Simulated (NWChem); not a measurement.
System: InPH6; SMILES of its parts P.[InH3]

Input file for NWChem:

```
start job
memory heap 200 mb stack 900 mb global 1100 mb
geometry units angstroms noautoz
  In     0.001318    -0.790698    -0.026833
  H      1.549587    -0.904367     0.758513
  H     -1.447612    -0.893637     0.930915
  H     -0.098787    -1.023766    -1.748260
  P      0.002280     2.031979    -0.163019
  H      1.034586     2.703395    -0.868990
  H      0.068471     2.793716     1.032848
  H     -1.097424     2.707647    -0.753713
end
basis spherical
  In library def2-tzvp
  H library def2-tzvp
  P library def2-tzvp
end
ecp
  In library def2-ecp
end
dft
  xc mn15
  iterations 150
  mulliken
end
task dft energy
```

All runs use the structure optimised with PBE0/def2-SVP. def2 effective core potentials on In; no spin-orbit coupling.

### Question
Predict the main results of this run. (MN15/def2-TZVP with def2 effective core potentials on In.) Quantities: energy (Ha); highest occupied level (eV); orbital gap (eV); dipole (D).

### Answer
| Property | Value |
|---|---|
| energy (Ha) | -534.52 |
| highest occupied level (eV) | -8.30 |
| orbital gap (eV) | 8.27 |
| dipole (D) | 3.55 |
